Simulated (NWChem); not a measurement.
```json
[
 {"": "A", "SMILES": "[Cl][TiH3]", "formula": "TiH3Cl", "geometry optimised at": "PBE-D3(BJ)/def2-SVP"},
 {"": "B", "SMILES": "B1NBNBN1", "formula": "B3N3H6", "geometry optimised at": "PBE0/def2-SVP"},
 {"": "C", "SMILES": "[Si@H](Cl)(OC=O)O", "formula": "CH3ClO3Si", "geometry optimised at": "PBE0/def2-SVP"},
 {"": "D", "SMILES": "[O]=[Mo]([F])(=[NH])[OH]", "formula": "MoNH2O2F", "geometry optimised at": "PBE0/def2-SVP"}
]
```

Rank by dipole moment, lowest first, as NWChem gives it at r2SCAN/def2-SVP; def2 core potentials past Kr. Flexible species stand in one conformer each, which need not be the lowest.

B (0.00 D), A (0.54 D), C (1.67 D), D (3.15 D)
